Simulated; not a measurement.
Cu(NH3)(vinyl) (C2H6CuN), relaxed as a singlet with RKS PBE-D4/def2-SVP, starting from the GFN2-xTB geometry. Force threshold 0.02 eV/Å.

Start:

```xyz
10

Cu   -0.190    0.513   -0.136
N    -0.416    2.352    0.487
H    -0.822    2.919   -0.256
H     0.494    2.727    0.748
H    -1.033    2.354    1.297
C     0.047   -1.312   -0.726
C     0.580   -2.349   -0.084
H    -0.292   -1.588   -1.735
H     0.971   -2.274    0.923
H     0.661   -3.341   -0.518
```

Problem. Estimate the energy that the relaxation releases and the steps that it takes.

Solution. 9.6 kJ/mol, in 7 steps; 10 s on 4 threads of Arm Neoverse V1 on a shared host. No frequencies were taken in this run, so the end may be a saddle point.

Problem. Does the start keep its bonding?

Solution. By distances, no bond broke or formed. The bond that changes most is Cu1–C6, from 1.93 to 1.87 Å (atoms count from 1).

Problem. Predict the relaxed structure.

Solution. 
```
atom   x (Å)   y (Å)   z (Å)
 Cu1  -0.179   0.451  -0.147
  N2  -0.407   2.309   0.482
  H3  -0.818   2.916  -0.243
  H4   0.489   2.741   0.755
  H5  -1.026   2.369   1.304
  C6   0.033  -1.305  -0.755
  C7   0.580  -2.337  -0.072
  H8  -0.316  -1.557  -1.781
  H9   0.971  -2.231   0.957
 H10   0.674  -3.355  -0.501
```
Bond lengths: 1 × Cu–N 1.97 Å; 1 × C–C 1.35 Å; 1 × C–Cu 1.87 Å; 3 × H–N 1.03 Å; 3 × C–H 1.11 Å.
